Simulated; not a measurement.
Born–Oppenheimer molecular dynamics of C$_{3}$H$_{5}$FO$_{3}$ (12 atoms, charge 0, multiplicity 1). It starts from a relaxed structure.

All numbers below come from an electronic-structure code, RKS PBE/STO-3G.

```yaml
ensemble: NVT, Nosé–Hoover chain
time_step: 0.5 fs
steps_asked: 166
set_temperature: 300 K
thermostat: time constant 20 fs, chain length 5
temperature_schedule: 41 steps to 300 K, then 125 steps to 600 K
seed: 597726
```

Frames 1 fs apart, positions in Å, forces in eV/Å.

Velocities at 30.0 fs (Å/ps):

```
O 2.67 -0.19 -3.33
C -4.63 1.09 1.55
C 4.78 -3.24 4.93
F 1.22 0.28 -5.18
O 0.30 -0.60 3.86
C -4.94 -3.07 1.52
O -1.99 7.47 -0.80
H 11.69 -25.42 7.24
H 5.14 4.17 8.64
H 9.78 -8.82 0.87
H -5.74 -21.71 -17.10
H -2.29 2.68 6.75
```

```xyz
12
Properties=species:S:1:pos:R:3:forces:R:3 time_fs=30.0 energy_less_start_eV=0.284 T=219
O -0.318 -1.815 -0.431 -1.00 0.96 -0.13
C 0.218 -1.284 0.793 -0.81 0.34 1.71
C 0.040 0.344 0.764 0.25 -1.36 -2.67
F -0.209 0.905 1.953 -0.27 0.90 1.39
O 1.074 1.040 -0.089 0.61 0.48 0.30
C 0.080 1.211 -1.158 -1.70 -0.04 -0.40
O -1.065 0.577 -0.333 0.71 0.48 0.13
H -1.014 -0.957 -0.598 1.01 -1.01 -0.15
H 1.297 -1.548 0.960 -0.21 -0.02 -0.05
H -0.389 -1.547 1.767 0.81 -0.16 -1.06
H -0.184 2.314 -1.435 0.46 -1.14 0.27
H 0.251 0.587 -2.112 0.13 0.56 0.68
12
Properties=species:S:1:pos:R:3:forces:R:3 time_fs=31.0 energy_less_start_eV=0.214 T=278
O -0.315 -1.815 -0.435 -0.48 0.38 0.10
C 0.213 -1.283 0.795 -0.14 0.23 1.63
C 0.045 0.340 0.768 -0.04 -1.28 -3.08
F -0.208 0.906 1.948 -0.29 0.98 1.69
O 1.074 1.040 -0.085 0.57 0.51 0.16
C 0.074 1.208 -1.157 -1.47 -0.30 -0.13
O -1.067 0.584 -0.333 0.77 0.23 0.32
H -0.999 -0.987 -0.591 0.41 -0.32 -0.36
H 1.301 -1.544 0.969 -0.48 0.02 -0.17
H -0.375 -1.557 1.763 0.56 -0.18 -0.87
H -0.187 2.287 -1.451 0.40 -0.57 0.27
H 0.249 0.592 -2.103 0.20 0.30 0.43
12
Properties=species:S:1:pos:R:3:forces:R:3 time_fs=32.0 energy_less_start_eV=0.188 T=304
O -0.313 -1.814 -0.438 0.30 -0.49 0.39
C 0.208 -1.282 0.799 0.52 0.20 1.22
C 0.050 0.335 0.770 -0.34 -1.12 -3.26
F -0.207 0.907 1.944 -0.29 0.99 1.84
O 1.075 1.040 -0.081 0.51 0.52 0.02
C 0.067 1.204 -1.155 -1.13 -0.66 0.35
O -1.068 0.592 -0.334 0.80 -0.02 0.51
H -0.979 -1.020 -0.589 -0.45 0.64 -0.61
H 1.300 -1.540 0.975 -0.59 0.03 -0.27
H -0.356 -1.568 1.751 0.15 -0.26 -0.42
H -0.187 2.255 -1.464 0.25 0.25 0.18
H 0.249 0.600 -2.089 0.28 -0.08 0.05
12
Properties=species:S:1:pos:R:3:forces:R:3 time_fs=33.0 energy_less_start_eV=0.233 T=275
O -0.311 -1.815 -0.441 1.08 -1.34 0.65
C 0.203 -1.280 0.803 1.04 0.25 0.51
C 0.055 0.330 0.768 -0.64 -0.86 -3.16
F -0.206 0.908 1.941 -0.25 0.92 1.82
O 1.076 1.040 -0.077 0.42 0.50 -0.13
C 0.059 1.200 -1.154 -0.71 -1.01 0.85
O -1.069 0.600 -0.334 0.76 -0.26 0.68
H -0.963 -1.047 -0.592 -1.27 1.54 -0.79
H 1.294 -1.535 0.980 -0.50 0.01 -0.32
H -0.336 -1.583 1.734 -0.35 -0.38 0.22
H -0.185 2.225 -1.476 0.07 1.10 0.04
H 0.252 0.607 -2.074 0.35 -0.47 -0.36
12
Properties=species:S:1:pos:R:3:forces:R:3 time_fs=34.0 energy_less_start_eV=0.273 T=250
O -0.308 -1.815 -0.444 1.35 -1.62 0.74
C 0.199 -1.278 0.808 1.25 0.31 -0.29
C 0.059 0.323 0.765 -0.92 -0.54 -2.77
F -0.206 0.910 1.938 -0.20 0.78 1.63
O 1.078 1.040 -0.073 0.30 0.48 -0.30
C 0.051 1.195 -1.152 -0.24 -1.10 1.09
O -1.070 0.608 -0.334 0.66 -0.48 0.83
H -0.959 -1.060 -0.602 -1.52 1.82 -0.80
H 1.283 -1.530 0.981 -0.21 -0.03 -0.32
H -0.319 -1.600 1.720 -0.80 -0.48 0.83
H -0.182 2.205 -1.488 -0.05 1.62 -0.04
H 0.259 0.610 -2.063 0.38 -0.75 -0.62
12
Properties=species:S:1:pos:R:3:forces:R:3 time_fs=35.0 energy_less_start_eV=0.236 T=282
O -0.304 -1.817 -0.446 0.86 -1.09 0.60
C 0.196 -1.276 0.813 1.06 0.28 -0.83
C 0.062 0.316 0.759 -1.15 -0.17 -2.14
F -0.205 0.913 1.937 -0.13 0.59 1.32
O 1.079 1.041 -0.069 0.16 0.43 -0.46
C 0.042 1.190 -1.148 0.23 -0.77 0.84
O -1.070 0.616 -0.333 0.50 -0.70 0.95
H -0.969 -1.056 -0.620 -0.97 1.25 -0.55
H 1.270 -1.526 0.979 0.21 -0.10 -0.28
H -0.309 -1.623 1.713 -1.01 -0.45 1.10
H -0.179 2.200 -1.500 -0.06 1.52 0.03
H 0.269 0.606 -2.057 0.31 -0.80 -0.58
12
Properties=species:S:1:pos:R:3:forces:R:3 time_fs=36.0 energy_less_start_eV=0.177 T=332
O -0.299 -1.819 -0.448 -0.02 -0.15 0.29
C 0.194 -1.274 0.818 0.54 0.04 -0.91
C 0.065 0.309 0.751 -1.33 0.24 -1.34
F -0.204 0.915 1.936 -0.05 0.36 0.93
O 1.081 1.042 -0.065 0.00 0.36 -0.62
C 0.034 1.183 -1.145 0.72 -0.10 0.13
O -1.069 0.623 -0.332 0.29 -0.91 1.04
H -0.988 -1.040 -0.643 -0.02 0.28 -0.15
H 1.259 -1.522 0.975 0.61 -0.17 -0.20
H -0.308 -1.650 1.716 -0.88 -0.21 0.86
H -0.176 2.209 -1.512 0.02 0.87 0.24
H 0.282 0.594 -2.057 0.15 -0.62 -0.27
12
Properties=species:S:1:pos:R:3:forces:R:3 time_fs=37.0 energy_less_start_eV=0.189 T=329
O -0.295 -1.822 -0.450 -0.80 0.67 -0.01
C 0.192 -1.272 0.821 -0.03 -0.43 -0.64
C 0.066 0.302 0.742 -1.45 0.65 -0.50
F -0.204 0.918 1.936 0.02 0.13 0.52
O 1.083 1.044 -0.061 -0.17 0.28 -0.75
C 0.025 1.177 -1.141 1.24 0.66 -0.77
O -1.069 0.630 -0.330 0.05 -1.10 1.09
H -1.007 -1.022 -0.668 0.81 -0.57 0.25
H 1.254 -1.520 0.968 0.80 -0.19 -0.12
H -0.316 -1.679 1.728 -0.52 0.19 0.28
H -0.174 2.226 -1.522 0.12 0.02 0.48
H 0.296 0.577 -2.059 -0.08 -0.30 0.16
12
Properties=species:S:1:pos:R:3:forces:R:3 time_fs=38.0 energy_less_start_eV=0.278 T=266
O -0.291 -1.824 -0.452 -1.26 1.17 -0.21
C 0.191 -1.270 0.824 -0.35 -0.98 -0.30
C 0.067 0.295 0.733 -1.52 1.04 0.31
F -0.203 0.921 1.936 0.09 -0.10 0.13
O 1.084 1.045 -0.059 -0.32 0.19 -0.86
C 0.018 1.171 -1.137 1.75 1.28 -1.53
O -1.068 0.636 -0.328 -0.17 -1.26 1.12
H -1.020 -1.008 -0.691 1.31 -1.09 0.55
H 1.256 -1.520 0.960 0.70 -0.16 -0.05
H -0.329 -1.707 1.742 -0.09 0.61 -0.35
H -0.170 2.244 -1.527 0.18 -0.71 0.65
H 0.310 0.556 -2.060 -0.31 0.03 0.54
12
Properties=species:S:1:pos:R:3:forces:R:3 time_fs=39.0 energy_less_start_eV=0.375 T=196
O -0.288 -1.826 -0.454 -1.40 1.33 -0.29
C 0.188 -1.268 0.827 -0.32 -1.47 -0.08
C 0.066 0.289 0.723 -1.53 1.40 1.02
F -0.203 0.924 1.936 0.14 -0.31 -0.19
O 1.086 1.047 -0.056 -0.46 0.09 -0.94
C 0.012 1.166 -1.135 2.18 1.65 -1.97
O -1.068 0.641 -0.324 -0.35 -1.39 1.11
H -1.019 -1.005 -0.709 1.45 -1.28 0.71
H 1.264 -1.521 0.952 0.33 -0.08 0.01
H -0.343 -1.729 1.753 0.25 0.92 -0.80
H -0.165 2.255 -1.526 0.19 -1.14 0.68
H 0.321 0.535 -2.055 -0.48 0.28 0.74
12
Properties=species:S:1:pos:R:3:forces:R:3 time_fs=40.0 energy_less_start_eV=0.412 T=170
O -0.285 -1.826 -0.456 -1.23 1.16 -0.23
C 0.186 -1.268 0.830 -0.04 -1.78 -0.06
C 0.064 0.284 0.715 -1.49 1.69 1.58
F -0.202 0.927 1.936 0.18 -0.48 -0.44
O 1.087 1.048 -0.054 -0.56 -0.02 -0.98
C 0.008 1.162 -1.134 2.46 1.74 -1.99
O -1.068 0.646 -0.320 -0.47 -1.47 1.07
H -1.006 -1.014 -0.721 1.25 -1.13 0.71
H 1.276 -1.523 0.944 -0.14 0.02 0.06
H -0.355 -1.742 1.757 0.45 1.07 -1.00
H -0.158 2.256 -1.518 0.14 -1.21 0.57
H 0.328 0.517 -2.044 -0.56 0.40 0.72
12
Properties=species:S:1:pos:R:3:forces:R:3 time_fs=41.0 energy_less_start_eV=0.382 T=196
O -0.283 -1.826 -0.459 -0.72 0.60 -0.03
C 0.184 -1.270 0.833 0.35 -1.83 -0.28
C 0.061 0.281 0.708 -1.41 1.91 1.98
F -0.201 0.930 1.935 0.20 -0.61 -0.61
O 1.088 1.050 -0.053 -0.63 -0.12 -0.98
C 0.006 1.159 -1.135 2.57 1.55 -1.59
O -1.068 0.650 -0.316 -0.51 -1.50 0.99
H -0.980 -1.033 -0.725 0.70 -0.60 0.54
H 1.286 -1.525 0.936 -0.55 0.09 0.11
H -0.362 -1.746 1.751 0.48 1.04 -0.92
H -0.149 2.245 -1.505 0.06 -0.91 0.32
H 0.329 0.503 -2.026 -0.55 0.38 0.48
```

Of the whole run (83 fs, mean temperature of the second half 316 K): The conserved energy stayed within 0.45 meV per atom of its start (net change 0.41 meV per atom), so the integration is sound. The schedule's set-point averaged 500 K over the second half and the system 316 K, so it lags behind the ramp. A run of 0.083 ps of so small a system gives no equilibrium averages. Limits of this set-up: minimal basis.

Run time: 14 min on 1 thread of Arm Neoverse N1, on a shared host, peak memory 0.11 GiB.
